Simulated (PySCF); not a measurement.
C3H9NSi2, SMILES N#CCC[SiH2][SiH3]. Atoms are numbered in the order given.

```xyz
15

N     -2.5337     0.7490    -1.3682
C     -1.9841    -0.1607    -0.9073
C     -1.2676    -1.2838    -0.2970
C     -0.6764    -0.9481     1.0874
Si     0.5255     0.5353     1.1355
Si     2.1168     0.3385    -0.5861
H     -0.4710    -1.5909    -0.9959
H     -1.9641    -2.1364    -0.2291
H     -1.4909    -0.7558     1.8056
H     -0.1361    -1.8349     1.4575
H     -0.2244     1.8151     0.9870
H      1.2071     0.5331     2.4645
H      2.8395    -0.9643    -0.4585
H      1.4400     0.3658    -1.9169
H      3.1127     1.4477    -0.5269
```
Charge 0, spin multiplicity 1.

The structure is a stationary point at B3LYP-D3(BJ)/def2-SVP. The structure was generated by enumeration, and PubChem lists no compound with its InChIKey, so it may never have been made. Other conformers were not sampled.

Level of theory: PBE/def2-TZVP (PySCF).

Atomic charges (e):

| atom | meta-Löwdin | Löwdin |
|---|---|---|
| N1 | (withheld) | 0.07 |
| C2 | 0.09 | -0.21 |
| C3 | -0.22 | -0.27 |
| C4 | (withheld) | -0.38 |
| Si5 | 0.34 | 0.16 |
| Si6 | 0.15 | 0.10 |
| H7 | 0.15 | 0.17 |
| H8 | 0.15 | 0.17 |
| H9 | (withheld) | 0.15 |
| H10 | (withheld) | 0.15 |
| H11 | (withheld) | -0.01 |
| H12 | (withheld) | -0.02 |
| H13 | (withheld) | -0.03 |
| H14 | (withheld) | -0.02 |
| H15 | (withheld) | -0.02 |

**Question.** Some entries are withheld; supply them. (The exact figures need the calculation; the answer reports its results.)

**Answer.** 
- N1, meta-Löwdin: -0.22
- C4, meta-Löwdin: -0.41
- H9, meta-Löwdin: 0.13
- H10, meta-Löwdin: 0.13
- H11, meta-Löwdin: -0.06
- H12, meta-Löwdin: -0.07
- H13, meta-Löwdin: -0.06
- H14, meta-Löwdin: -0.06
- H15, meta-Löwdin: -0.05

Computed Mayer and Wiberg (Löwdin basis) orders of the bonds:
| bond | Mayer | Wiberg |
|---|---|---|
| N1–C2 | 3.12 | 3.33 |
| C2–C3 | 1.01 | 1.31 |
| C3–C4 | 0.98 | 1.22 |
| C4–Si5 | 0.99 | 1.14 |
| Si5–Si6 | 0.97 | 1.15 |
| C3–H7 | 0.93 | 0.81 |
| C3–H8 | 0.92 | 0.81 |
| C4–H9 | 0.93 | 0.84 |
| C4–H10 | 0.93 | 0.84 |
| Si5–H11 | 0.93 | 0.92 |
| Si5–H12 | 0.93 | 0.91 |
| Si6–H13 | 0.93 | 0.96 |
| Si6–H14 | 0.94 | 0.96 |
| Si6–H15 | 0.94 | 0.96 |
